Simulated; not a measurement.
`C[Se]B(F)F`, relaxed with RKS PBE-D4/def2-SVP in the Gaussian-basis code of the program from a rough embedded geometry. The force threshold is 0.03 eV/Å; the program also tests the step.

Charge 0, multiplicity 1.

Start:

```xyz
8

C    -0.922    0.534    0.687
Se   -0.376    0.698   -1.206
B     1.070   -0.636   -0.930
F     0.893   -2.092   -1.074
F     2.406   -0.223   -0.513
H    -1.784    1.288    0.810
H    -0.079    0.884    1.331
H    -1.207   -0.455    0.895
```

Task: By how much does the energy fall, and how many steps does the optimiser take? (Estimate.)

Result: the program gave: 118.33 kJ/mol, in 16 steps, 2 of them rejected.

Task: Which bonds change most? (Estimate.)

Result: Computed: B3–F4 from 1.474 to 1.334 Å; B3–F5 from 1.459 to 1.332 Å; C1–H8 from 1.050 to 1.104 Å; C1–H6 from 1.152 to 1.105 Å.

Task: Give the relaxed structure. (Estimate.)

Result: The calculation gave: 
```xyz
8

C    -1.029    0.486    0.662
Se    0.104    1.009   -0.865
B     1.274   -0.544   -0.863
F     1.133   -1.536    0.018
F     2.252   -0.635   -1.763
H    -1.793    1.277    0.767
H    -0.423    0.427    1.584
H    -1.519   -0.483    0.461
```
